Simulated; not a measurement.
All-electron atom: Al II in [Ne] 3s2. Method: Dirac Kohn-Sham, PBE, spin-unpolarised, spherical densities, point nucleus; computed with a radial shooting solver on a logarithmic mesh with Libxc functionals.

Unscreened Slater integrals over Kohn-Sham orbitals (hartree). Large and small components are both included.

F0(3s1/2,3s1/2): 0.37962
F0(3s1/2,2p3/2): 0.50455
G1(3s1/2,2p3/2): 0.033019
F0(3s1/2,2p1/2): 0.50470
G1(3s1/2,2p1/2): 0.032964
F0(3s1/2,2s1/2): 0.50266
G0(3s1/2,2s1/2): 0.026019
F0(2p3/2,2p3/2): 1.5288
F2(2p3/2,2p3/2): 0.69621
F0(2p3/2,2p1/2): 1.5317
G2(2p3/2,2p1/2): 0.69670
F0(2p3/2,2s1/2): 1.4807
G1(2p3/2,2s1/2): 0.88688
F0(2p1/2,2p1/2): 1.5346
F0(2p1/2,2s1/2): 1.4832
G1(2p1/2,2s1/2): 0.88717
F0(2s1/2,2s1/2): 1.4516

The calculation behind this needed 0.06 s on one thread (processor not recorded).
